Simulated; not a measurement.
Q: Predict a relaxed structure of fac-MoBr3(THF)3 (C12H24Br3MoO3), charge 0, quartet, at r2SCAN-D4/def2-SVP.

A: 
```xyz
43

Br    2.987    1.985   -0.202
Br    2.999   -1.812   -0.791
Br    1.284    0.520   -3.314
C    -0.526   -2.245    0.188
C    -1.287   -3.441   -0.353
C    -0.509   -3.728   -1.637
C    -0.238   -2.335   -2.180
C    -1.650    1.124   -1.167
C    -2.445    2.400   -1.373
C    -1.383    3.312   -1.987
C    -0.145    2.977   -1.171
C     0.299    0.941    2.092
C     0.635    0.747    3.559
C     2.130    0.439    3.480
C     2.219   -0.468    2.264
Mo    1.371    0.130   -0.811
O    -0.176   -1.475   -0.991
O    -0.332    1.579   -0.763
O     1.105   -0.050    1.402
H    -1.106   -1.590    0.857
H     0.407   -2.548    0.694
H    -1.296   -4.283    0.356
H    -2.333   -3.168   -0.579
H     0.445   -4.225   -1.397
H    -1.058   -4.355   -2.355
H     0.715   -2.237   -2.716
H    -1.054   -1.949   -2.813
H    -2.034    0.462   -0.376
H    -1.546    0.551   -2.104
H    -3.321    2.245   -2.021
H    -2.796    2.802   -0.406
H    -1.215    3.039   -3.042
H    -1.637    4.381   -1.939
H     0.796    3.042   -1.731
H    -0.061    3.573   -0.246
H    -0.754    0.757    1.830
H     0.596    1.941    1.732
H     0.400    1.639    4.160
H     0.079   -0.109    3.978
H     2.698    1.366    3.293
H     2.531   -0.039    4.386
H     3.148   -0.363    1.689
H     2.056   -1.533    2.503
```
Point group C3 (tolerance 0.1 Å). The metal has 6 neighbours: Br 2.53 Å, Br 2.53 Å, Br 2.53 Å, O 2.24 Å, O 2.24 Å, O 2.24 Å. This is one stationary point.

In the def2 sets Mo takes a core potential; there is no spin–orbit coupling. Single mean-field runs in def2-SVP are fitted with def2-universal-jkfit. Another isomer (quartet) lies 0.16 eV lower at PBE0-D4/def2-TZVP; other spin states weren't run for this one.

The r2SCAN-D4/def2-SVP relaxation behind this (43 atoms in its input) needed 88 s of wall time on one NVIDIA H100 GPU, with 4 threads of AMD EPYC 7R13. Command: `dft run in.yaml --threads 4 --pin off --events-out ev --progress --plain --max-ram 66560MiB --backend cuda --devices 0, --max-vram 37GiB`. The host and GPU were shared with other jobs. The program was a development build.
